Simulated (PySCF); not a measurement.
Electron correlation in No²⁺ (nobelium, charge +2)

[Rn] 5f14, closed-shell 1S. Calculation: PySCF 2.14, in cc-pVDZ-X2C; the spin-free X2C one-electron Hamiltonian (Gaussian nucleus). Frozen: [Xe] 4f14 5d10; 22 electrons correlated.

```
  level  correlation energy (mhartree)
   CCSD                        -830.36
    (T)                         -19.05
CCSD(T)                        -849.41
```

Diagnostics: T1 = 0.0068, D1 = 0.0116, largest double amplitude 0.013.

Cost of the coupled-cluster step: about 9 core-seconds, for 22 correlated electrons.

Iterations:

```
CC2 = 0
CCSD nocc = 11, nmo = 61
frozen orbitals [0, 1, 2, 3, 4, 5, 6, 7, 8, 9, 10, 11, 12, 13, 14, 15, 16, 17, 18, 19, 20, 21, 22, 23, 24, 25, 26, 27, 28, 29, 30, 31, 32, 33, 34, 35, 36, 37, 38]
max_cycle = 100
direct = 0
conv_tol = 1e-08
conv_tol_normt = 1e-06
diis_space = 8
diis_start_cycle = 0
Init t2, MP2 energy = -36570.3762833931  E_corr(MP2) -0.989688210774425
Init E_corr(CCSD) = -0.989688210786102
cycle = 1  E_corr(CCSD) = -0.779969423932402  dE = 0.209718787  norm(t1,t2) = 0.0682107
cycle = 2  E_corr(CCSD) = -0.843949991211625  dE = -0.0639805673  norm(t1,t2) = 0.0332094
cycle = 3  E_corr(CCSD) = -0.831666120345817  dE = 0.0122838709  norm(t1,t2) = 0.018302
cycle = 4  E_corr(CCSD) = -0.829763783729232  dE = 0.00190233662  norm(t1,t2) = 0.00104691
cycle = 5  E_corr(CCSD) = -0.830372960204592  dE = -0.000609176475  norm(t1,t2) = 0.000368015
cycle = 6  E_corr(CCSD) = -0.830366034927125  dE = 6.92527747e-06  norm(t1,t2) = 4.47288e-05
cycle = 7  E_corr(CCSD) = -0.83035659880718  dE = 9.43611994e-06  norm(t1,t2) = 1.45341e-05
cycle = 8  E_corr(CCSD) = -0.830356038862809  dE = 5.59944372e-07  norm(t1,t2) = 3.37291e-06
cycle = 9  E_corr(CCSD) = -0.830356518396901  dE = -4.79534092e-07  norm(t1,t2) = 1.16808e-06
cycle = 10  E_corr(CCSD) = -0.830356643718976  dE = -1.25322075e-07  norm(t1,t2) = 3.08339e-07
cycle = 11  E_corr(CCSD) = -0.830356636023653  dE = 7.69532293e-09  norm(t1,t2) = 3.95346e-08
CCSD converged
E(CCSD) = -36570.2169518184  E_corr = -0.8303566360236533
CCSD(T) correction = -0.0190476511600958
```
